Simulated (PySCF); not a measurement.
## Relativistic effects on the NMR shieldings of `[F][La]([F])[F]`, F$_{3}$La

Geometry (Å), atoms numbered from 1 in this order:
```xyz
4

La    0.0194   -0.0334    0.3145
F     2.1237    0.0644   -0.0710
F    -1.0781    1.7476   -0.1272
F    -0.9818   -1.8691   -0.1468
```

Method: GIAO shieldings at PBE0/pcJ-1 (dyall-v2z on La), isolated molecule, finite nuclei, structure from PBE0-D3(BJ)/def2-SVP; PySCF 2.14.0.

Equivalent atoms are averaged.

Isotropic shieldings, non-relativistic:
```tsv
atoms	σ (ppm)
La1	4510
F2/F3/F4	-70.8
```

Q: Give the shieldings of the two-component calculation and the changes.

A: 
```json
{"atoms": "La1", "place against the nearest atom past Zn": "itself", "scalar change": "+313", "spin change": "+1303", "σ, full (ppm)": "6126"}
{"atoms": "F2/F3/F4", "place against the nearest atom past Zn": "bonded", "scalar change": "+62.0", "spin change": "-1.9", "σ, full (ppm)": "-10.7"}
```

Scalar change: spin-free X2C less non-relativistic. Spin change: spin–orbit X2C less spin-free X2C; at a heavy nucleus it also holds the spin-dependent field terms, which shield all compounds of the element alike (a few ppm at F already).

Q: How much does spin–orbit coupling lower the total energy, and what happens to the HOMO–LUMO gap?

A: With screened-nuclear spin–orbit coupling the energy falls by 54.8 eV, nearly all of it in the cores of the heavy atoms; the gap goes from 7.67 to 7.63 eV.

Time and hardware: 3 timed runs behind this (PBE0/pcJ-1 La:dyall-v2z NMR shielding; inputs of 4 atoms) took 26 to 91 s of wall time each, on one thread of Arm Neoverse V2. The hosts were shared, so the times are rough.
